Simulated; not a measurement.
A run for the program: R-B3LYP/def2-TZVPP on BH6P (SMILES B.P), atoms moved off the minimum.

Input:
```yaml
crystal:
  periodic: [false, false, false]
  atoms:
    - {symbol: B, position_ang: [0.52991526, 1.07293560, 0.69330892]}
    - {symbol: H, position_ang: [1.54099633, 0.79108204, 1.07315417]}
    - {symbol: H, position_ang: [0.37583234, 2.02438960, -0.04456029]}
    - {symbol: H, position_ang: [-0.29231584, 0.98514081, 1.73737476]}
    - {symbol: P, position_ang: [-0.18587862, -0.45225369, -0.24365882]}
    - {symbol: H, position_ang: [0.50076192, -0.70932041, -1.49063008]}
    - {symbol: H, position_ang: [-1.44699227, -0.38401533, -0.76865954]}
    - {symbol: H, position_ang: [-0.04613348, -1.73824567, 0.30849323]}
basis:
  gaussian:
    orbitals: def2-TZVPP
hamiltonian:
  xc: {name: B3LYP}
scf: {lower_state_search: off}
output: {forces: true}
```

**Question.** Predict the final total energy.

**Answer.** -369.8241 hartree.
